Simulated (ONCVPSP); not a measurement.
**Pseudopotential generation for In (Z = 49): ONCV, PBE, fully relativistic.**

ONCVPSP 4.0.1 was run on this input:

```
# ATOM AND REFERENCE CONFIGURATION
# atsym  z   nc   nv     iexc    psfile
  In 49.00    9    2        4      upf
#
#   n    l    f
    1    0    2.00
    2    0    2.00
    2    1    6.00
    3    0    2.00
    3    1    6.00
    3    2   10.00
    4    0    2.00
    4    1    6.00
    4    2   10.00
    5    0    2.00
    5    1    1.00
#
# PSEUDOPOTENTIAL AND OPTIMIZATION
# lmax
    1
#
#   l,   rc,      ep,       ncon, nbas, qcut
    0    1.75    0.00    4    8    3.40
    1    2.60    0.00    3    8    3.80
#
# LOCAL POTENTIAL
# lloc, lpopt,  rc(5),   dvloc0
    4    5    1.45    0.00
#
# VANDERBILT-KLEINMAN-BYLANDER PROJECTORs
# l, nproj, debl
    0    1    3.60
    1    1    1.40
#
# MODEL CORE CHARGE
# icmod, fcfact, rcfact
    0    0.00    0.00
#
# LOG DERIVATIVE ANALYSIS
# epsh1, epsh2, depsh
   -2.00    5.00    0.02
#
# OUTPUT GRID
# rlmax, drl
    6.00    0.01
#
# TEST CONFIGURATIONS
# ncnf
    4
# nvcnf
#   n    l    f
    2
    5    0    2.00
    5    1    0.00
#
    2
    5    0    1.00
    5    1    0.00
#
    2
    5    0    2.00
    5    1    0.50
#
    2
    5    0    0.00
    5    1    3.00
#
```

Command:

```bash
oncvpspr.x < In.dat > In.out
```

The program printed (shortened: citation, most of the input echo, consistency checks and plot data are left out):

```
ONCVPSP  (Optimized Norm-Conservinng Vanderbilt PSeudopotential)
relativistic version 4.0.1

#   n    l    f        energy (Ha)
    1    0    2.00    -1.0193078D+03
    2    0    2.00    -1.5257610D+02
    2    1    6.00    -1.3453133D+02    -1.4228092D+02
    3    0    2.00    -2.8954143D+01
    3    1    6.00    -2.3400809D+01    -2.4800607D+01
    3    2   10.00    -1.5770620D+01    -1.6057394D+01
    4    0    2.00    -4.3942470D+00
    4    1    6.00    -2.7939960D+00    -3.0382982D+00
    4    2   10.00    -6.7143675D-01    -7.0301751D-01
    5    0    2.00    -3.0161111D-01
    5    1    1.00    -8.9186277D-02    -1.0017406D-01

Reference configufation results
  iterations    22
  all-electron total energy (Ha)   -5.88321451D+03

Begin loop to  construct optimized pseudo wave functions
and semi-local pseudopoentials for all angular momenta

Calculating optimized projector #   1

 for l=   0

    Fraction of norm inside rc  0.168912
    Optimizing pswf for qcut=   3.39 a_B^-1,  ecut=   5.76 Ha
    Residual kinetic energy error=  1.41D-03 Ha

    Energy error per electron        Cutoff
         Ha          eV             Ha
         0.01000     0.27211        3.45
         0.00100     0.02721       15.01
         0.00010     0.00272       54.40
         0.00001     0.00027       73.49

Calculating optimized projector #   1

 for l=   1

    Fraction of norm inside rc  0.237062
    Optimizing pswf for qcut=   3.80 a_B^-1,  ecut=   7.22 Ha
    Residual kinetic energy error=  6.93D-06 Ha

    Energy error per electron        Cutoff
         Ha          eV             Ha
         0.01000     0.27211        0.95
         0.00100     0.02721        3.87
         0.00010     0.00272        5.60
         0.00001     0.00027        7.33

Calculating optimized projector #   1

 for l=   1

    Fraction of norm inside rc  0.274774
    Optimizing pswf for qcut=   3.80 a_B^-1,  ecut=   7.22 Ha
    Residual kinetic energy error=  9.84D-06 Ha

    Energy error per electron        Cutoff
         Ha          eV             Ha
         0.01000     0.27211        1.04
         0.00100     0.02721        3.94
         0.00010     0.00272        5.74
         0.00001     0.00027        7.62

Construct Vanderbilt / Kleinmman-Bylander projectors

 Orthonormal scalar projector coefficients, l =  1
  2.5605E+00  1.2285E-03

 Orthonormal spin-orbit projector coefficients, l =  1
 -1.2234E-01  5.1424E-02

Pseudoatom total energy   -1.902510

Diagnostic tests using Vanderbilt-Kleinman-Bylander pseudopotentials
  relativistic with J = L +/- 1/2 projectors

   l  kap   rcore       rmatch      e in        delta e    norm test   slope test

   0  -1   1.7526899   1.8059053  -0.3016111   0.0000007   1.0000040   0.9999962

   1  -2   2.6011884   2.6801661  -0.0891863   0.0000053   1.0000152   0.9996783
   1   1   2.6011884   2.6801661  -0.1001741   0.0000086   1.0000225   0.9990347

Diagnostic tests using Vanderbilt-Kleinman-Bylander pseudopotentials
  relativistic with scalar and spin-orbit non-local projectors

   l  kap   rcore       rmatch      e in        delta e    norm test   slope test

   0  -1   1.7526899   1.8059053  -0.3016111   0.0000007   1.0000040   0.9999962

   1  -2   2.6011884   2.6801661  -0.0891863  -0.0001061   0.9994680   1.0056383
   1   1   2.6011884   2.6801661  -0.1001741  -0.0001208   0.9995803   1.0154124

Ghost test for J = L + 1/2

 Testing for bound ghosts
   n   l    E NL Schr. Eq   E Basis Diag.   E Cutoff

       0                       -2.992161     60.34  WARNING - GHOST(-)
   1   0       -0.301610       -0.284531     60.34

   2   1       -0.089181       -0.080709     32.60

 Testing for highly-localized positive-energy ghosts
       l    <radius>/rc     E Basis Diag.   E Cutoff

       1        0.332796        0.050033     32.60  WARNING - GHOST(+)

Ghost test for J = L - 1/2

 Testing for bound ghosts
   n   l    E NL Schr. Eq   E Basis Diag.   E Cutoff

       0                       -2.992161     60.34  WARNING - GHOST(-)
   1   0       -0.301610       -0.284531     60.34

   2   1       -0.100165       -0.093417     32.60

 Testing for highly-localized positive-energy ghosts
       l    <radius>/rc     E Basis Diag.   E Cutoff

       1        0.994922        0.189835     32.60  WARNING - GHOST(+)

Test configuration 0

   n   l kap    f        eae           eps        diff
   1   0  -1  2.0000-1019.30783903
   2   0  -1  2.0000 -152.57609617
   2   1  -2  4.0000 -134.53133062
   2   1   1  2.0000 -142.28092295
   3   0  -1  2.0000  -28.95414267
   3   1  -2  4.0000  -23.40080942
   3   1   1  2.0000  -24.80060664
   3   2  -3  6.0000  -15.77061995
   3   2   2  4.0000  -16.05739368
   4   0  -1  2.0000   -4.39424700
   4   1  -2  4.0000   -2.79399596
   4   1   1  2.0000   -3.03829817
   4   2  -3  6.0000   -0.67143675
   4   2   2  4.0000   -0.70301751
   5   0  -1  2.0000   -0.30161111   -0.30161044    6.67E-07
   5   1  -2  0.6667   -0.08918628   -0.08918101    5.27E-06
   5   1   1  0.3333   -0.10017406   -0.10016541    8.65E-06

    Total energies and differences
      AE_ref= -5.88321451E+03  AE_tst= -5.88321451E+03  dif=  0.00E+00
      PS_ref= -1.90250979E+00  PS_tst= -1.90250979E+00  dif= -3.55E-15
      PSP excitation error=  3.55E-15

Test configuration 1

   n   l kap    f        eae           eps        diff
   1   0  -1  2.0000-1019.58392729
   2   0  -1  2.0000 -152.85071147
   2   1  -2  4.0000 -134.80609817
   2   1   1  2.0000 -142.55574566
   3   0  -1  2.0000  -29.22855440
   3   1  -2  4.0000  -23.67522972
   3   1   1  2.0000  -25.07503402
   3   2  -3  6.0000  -16.04497119
   3   2   2  4.0000  -16.33174624
   4   0  -1  2.0000   -4.66870232
   4   1  -2  4.0000   -3.06863485
   4   1   1  2.0000   -3.31287908
   4   2  -3  6.0000   -0.94531589
   4   2   2  4.0000   -0.97699404
   5   0  -1  2.0000   -0.54841663   -0.54799744    4.19E-04
   5   1  -2  0.0000   -0.30505777   -0.30505777    0.00E+00
   5   1   1  0.0000   -0.32069046   -0.32069046    0.00E+00

    Total energies and differences
      AE_ref= -5.88321451E+03  AE_tst= -5.88301701E+03  dif=  1.97E-01
      PS_ref= -1.90250979E+00  PS_tst= -1.70581662E+00  dif=  1.97E-01
      PSP excitation error=  8.04E-04

Test configuration 2

psatom_r: WARNING lschvkbb convergence error n,l,kap,iter=   1   0  -1

!
ea(ii),et,emin,emax -5.908528E-01 -5.982597E-01 -5.982597E-01 -5.982597E-01

psatom_r: WARNING lschvkbb convergence error n,l,kap,iter=   1   0  -1

"
ea(ii),et,emin,emax -5.908528E-01 -5.317675E-01 -5.317675E-01 -5.317675E-01

psatom_r: WARNING lschvkbb convergence error n,l,kap,iter=   2   1  -2

"
ea(ii),et,emin,emax -4.231952E-01 -4.655148E-01 -4.655148E-01 -4.655148E-01
run_config_r: WARNING for fully non-local PS atom,
 WARNING no output for configuration 3

Test configuration 3

   n   l kap    f        eae           eps        diff
   1   0  -1  2.0000-1019.43672274
   2   0  -1  2.0000 -152.70446530
   2   1  -2  4.0000 -134.65975637
   2   1   1  2.0000 -142.40936856
   3   0  -1  2.0000  -29.08243772
   3   1  -2  4.0000  -23.52910817
   3   1   1  2.0000  -24.92890742
   3   2  -3  6.0000  -15.89889349
   3   2   2  4.0000  -16.18566760
   4   0  -1  2.0000   -4.52258854
   4   1  -2  4.0000   -2.92242264
   4   1   1  2.0000   -3.16669753
   4   2  -3  6.0000   -0.79965550
   4   2   2  4.0000   -0.83126986
   5   0  -1  2.0000   -0.41861308   -0.41829797    3.15E-04
   5   1  -2  0.3333   -0.19105949   -0.19025300    8.06E-04
   5   1   1  0.1667   -0.20432174   -0.20350087    8.21E-04

    Total energies and differences
      AE_ref= -5.88321451E+03  AE_tst= -5.88314302E+03  dif=  7.15E-02
      PS_ref= -1.90250979E+00  PS_tst= -1.83120927E+00  dif=  7.13E-02
      PSP excitation error=  1.87E-04

Test configuration 4

psatom_r: WARNING lschvkbb convergence error n,l,kap,iter=   1   0  -1

'
ea(ii),et,emin,emax -3.278947E-01 -2.951052E-01 -2.951052E-01 -2.951052E-01

psatom_r: WARNING lschvkbb convergence error n,l,kap,iter=   2   1  -2

'
ea(ii),et,emin,emax -1.217276E-01 -1.339003E-01 -1.339003E-01 -1.339003E-01
run_config_r: WARNING for fully non-local PS atom,
 WARNING no output for configuration 5
```

Note: ghosts flagged at negative energy: s at -81.4 eV; GHOST(+) flagged for p3/2 at 1.36 eV, p1/2 at 5.2 eV. A true bound ghost makes a file unfit for plane-wave use.

The run took about 4.1 s on one core of a shared server CPU.
